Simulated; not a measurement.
Values are calculated unless marked as measured or tabulated.
Species: Es34+. Configuration: [Kr] 4d10 4f14 5s2 5p3 (the NIST ground configuration). Level of theory: scalar-relativistic Kohn-Sham, BLYP, spin-polarised, spherical densities, finite nucleus; open shells are filled with parallel spins first (spin-orbit coupling, left out, can overturn this in heavy ions); Fermi nuclear charge, rms radius 5.85 fm (estimated from 0.836 A^(1/3) + 0.57 fm) (a radial shooting solver on a logarithmic mesh with Libxc functionals).

Radial electron density D(r) = 4 pi r^2 rho(r):

r (bohr)  D(r) (e/bohr)   spin D(r)
0.000973          31.73   -0.000166
0.001267          43.20  -0.0000238
0.001637          57.21    0.000414
0.002114          74.06     0.00154
0.002753          93.78     0.00431
0.003556          113.6      0.0104
0.00463           131.8      0.0238
0.005981          143.7      0.0508
0.007788          146.5       0.105
0.01006           140.0       0.200
0.0131            129.9       0.357
0.01692           128.5       0.563
0.02186           145.9       0.757
0.02846           178.3       0.792
0.03677           198.2       0.517
0.04788           184.1      0.0717
0.06185           158.1       0.119
0.08053           166.2        1.02
0.104             191.9        1.45
0.1355            168.2       0.295
0.175             124.3       0.411
0.226             130.6        2.72
0.2943            131.5        1.48
0.3802            80.70       0.298
0.495             35.44        5.97
0.6395            15.08        7.32
0.8327            3.574        2.45
1.076            0.3071       0.243
1.401          0.005781     0.00502

D(r) has 4 maxima, at r = 0.00731, 0.0380, 0.108, 0.261 bohr, and minima at 0.0154, 0.0675, 0.191 bohr, inside which lie 1.82, 10.76, 30.50 electrons.

Time and hardware: the calculation behind this took 0.33 s on one thread (processor not recorded).
